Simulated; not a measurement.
Reactions of CH₃FZn, SMILES `F[CH2][ZnH]`.

Program: an electronic-structure code. Geometries: PBE0-D4/def2-TZVP. ΔE: electronic, gas phase. CCSD(T)/CBS is the MP2 limit (def2-TZVPP, def2-QZVPP) plus CCSD(T) − MP2 in def2-TZVPP, frozen cores. This one scheme is used for every species. Functionals use def2-TZVPP. Scalar relativity is left out up to krypton. One conformer a species, not always the lowest.

```tsv
reaction	ωB97M-V (eV)	r2SCAN-D4 (eV)
`F[CH2][ZnH]` + `N[SiH2][SiH3]` → `FCN[SiH2][SiH3]` + `[ZnH2]`	-0.09	-0.09
`F[CH2][ZnH]` + H₂S → `FCS` + `[ZnH2]`	0.05	0.04
`F[CH2][ZnH]` + H₂ → `[ZnH2]` + `CF`	-0.58	-0.54
`F[CH2][ZnH]` + `B[SiH2]COC` → `CO[CH2][ZnH]` + `B[SiH2]CF`	0.01	0.01
`F[CH2][ZnH]` + `O[SiH2]F` → `F[SiH2][O][ZnH]` + `CF`	-1.20	-1.23
`F[CH2][ZnH]` → `[CH]F` + `[ZnH2]`	3.73	3.98
`F[CH2][ZnH]` → `[CH3][Zn][F]`	-2.08	-2.14
`F[CH2][ZnH]` + `CCCl` → `C[CH](Cl)[ZnH]` + `CF`	-0.07	-0.10
`F[CH2][ZnH]` + NH₃ → `N[CH2][ZnH]` + H–F	-0.06	-0.03
`F[CH2][ZnH]` + `OCF` → `FC[O][ZnH]` + `CF`	-1.03	-1.09
```

(1) Give the CCSD(T)/CBS values in the same order. (Best estimate.)

Largest T1 diagnostic: 0.018, for `[CH]F`.

Results:

(1) The calculation gave: -0.02, 0.11, -0.55, 0.00, -1.29, 3.79, -2.24, -0.12, -0.16, -1.09 eV.

Wall times of runs on species here (2 to 14 atoms): PBE0-D4/def2-TZVPP single point (22 runs), 0.05 to 7.5 s each; PBE0-D4/def2-TZVP vibrational analysis (17 runs), 0.15 s to 1.9 min each. They ran on 2 to 4 threads of various AMD EPYC, Arm Neoverse and Intel Xeon processors (where recorded). Some hosts were shared, so the times are rough. The program was a development build.
